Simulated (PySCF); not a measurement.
## Potential energy of AtC along the bond

Set-up: At cc-pVDZ-PP with ECP60, C cc-pVDZ; scalar-relativistic core potentials (PySCF 2.14). Energies in eV from At + C in their ground configurations at the same level. State: ²Π (doublet), unpaired electrons π ↑.

All columns are PBE0. A positive dipole means At(−)C(+).

```tsv
R (Å)	E (eV)	μ (D)	Mulliken charge on At (basis-dependent)	HOMO (eV)	LUMO (eV)	Mayer bond order	⟨S²⟩
1.859	-1.646	-2.99	0.39	-5.42	-2.81	1.80	0.76
1.945	-2.206	-2.67	0.32	-5.69	-3.03	1.72	0.76
2.031	-2.508	-2.33	0.26	-5.95	-3.25	1.65	0.76
2.096	-2.613	-2.07	0.22	-6.13	-3.41	1.61	0.76
2.161	-2.639	-1.81	0.18	-6.31	-3.57	1.57	0.76
2.226	-2.607	-1.54	0.15	-6.47	-3.72	1.53	0.76
2.312	-2.496	-1.19	0.10	-6.66	-3.93	1.48	0.76
2.420	-2.285	-0.77	0.06	-6.86	-4.17	1.42	0.77
2.550	-1.971	-0.29	0.01	-7.01	-4.44	1.36	0.79
2.723	-1.518	0.26	-0.04	-7.09	-4.76	1.26	0.85
```

A fit through these points gives, at Re = 2.155 Å, μ = -1.83 D and dμ/dR = 4.09 D/Å; the reduced mass is 11.35 u.

Q: How strong is the fundamental in the double-harmonic approximation, I = 42.26·(dμ/dR)²/μred km/mol?

A: I = 42.26·(4.09)²/11.35 = 62.3 km/mol at PBE0.

These are scalar-relativistic numbers at best; spin–orbit coupling would shift them, the dissociation energy most. The state was picked by a PBE0 search and need not be the measured ground state.
